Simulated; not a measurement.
The numbers below are computed, except where a source is named.
Species: Es81+. Configuration: [Ar]. Code: a radial shooting solver on a logarithmic mesh with Libxc functionals. Model: scalar-relativistic Kohn-Sham, exchange-only LDA, spin-polarised, spherical densities, point nucleus.

Unscreened Slater integrals over Kohn-Sham orbitals (hartree). They are taken over the spin-up orbitals. Empty in this configuration: 3d.

integral     value
F0(3p,3p)   6.9816
F2(3p,3p)   3.4596
F0(3p,3s)   7.0618
G1(3p,3s)   4.5886
F0(3p,2p)   9.2649
F2(3p,2p)   2.4028
G0(3p,2p)  0.98233
G2(3p,2p)   1.0855
F0(3p,2s)   9.1311
G1(3p,2s)  0.79491
F0(3p,3d)   7.2803
F2(3p,3d)   3.4837
G1(3p,3d)   3.6808
G3(3p,3d)   2.4796
F0(3s,3s)   7.1629
F0(3s,2p)   9.3253
G1(3s,2p)   1.0098
F0(3s,2s)   9.2614
G0(3s,2s)  0.82530
F0(3s,3d)   7.3985
G2(3s,3d)   3.0860
F0(2p,2p)   18.894
F2(2p,2p)   8.8475
F0(2p,2s)   18.231
G1(2p,2s)   10.710
F0(2p,3d)   9.8670
F2(2p,3d)   3.0300
G1(2p,3d)   2.8908
G3(2p,3d)   1.6640
F0(2s,2s)   17.898
F0(2s,3d)   9.8373
G2(2s,3d)   2.3234
F0(3d,3d)   7.8242
F2(3d,3d)   4.0590
F4(3d,3d)   2.6297

Run time: the run behind this took 0.15 s on one thread (processor not recorded).
